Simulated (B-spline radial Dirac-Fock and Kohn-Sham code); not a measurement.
# EELS cross sections of the Fr N3 (4p3/2) edge

System: atomic francium, configuration [Rn] 7s1. Method: the first Born approximation with generalised oscillator strengths from a Dirac-Hartree-Slater potential (longitudinal and transverse terms; continuum final states only, so no white lines or fine structure). Computed with a B-spline atomic structure program. The edge is taken at 810.0 eV (tabulated value).

Edge shape dσ/dE in barn per eV:

| E − edge (eV) | 60 kV, 10 mrad | 60 kV, 50 mrad | 120 kV, 10 mrad |
| --- | --- | --- | --- |
| 1 | 3.76 | 11.5 | 4.30 |
| 3 | 3.32 | 10.9 | 3.80 |
| 6 | 3.14 | 12.4 | 3.62 |
| 10 | 2.76 | 10.0 | 3.18 |
| 15 | 2.61 | 9.41 | 3.01 |
| 20 | 2.55 | 9.20 | 2.95 |
| 30 | 2.48 | 8.97 | 2.88 |
| 40 | 2.41 | 8.77 | 2.81 |
| 50 | 2.32 | 8.56 | 2.73 |
| 65 | 2.20 | 8.29 | 2.60 |
| 80 | 2.09 | 8.05 | 2.49 |
| 100 | 1.95 | 7.74 | 2.35 |
| 125 | 1.79 | 7.38 | 2.18 |
| 150 | 1.65 | 7.02 | 2.03 |
| 200 | 1.40 | 6.32 | 1.76 |
| 250 | 1.19 | 5.66 | 1.53 |
| 300 | 1.02 | 5.06 | 1.33 |

For the first setting the maximum lies 1 eV above the edge. The intensity 300 eV above the edge is 27 % of the maximum.
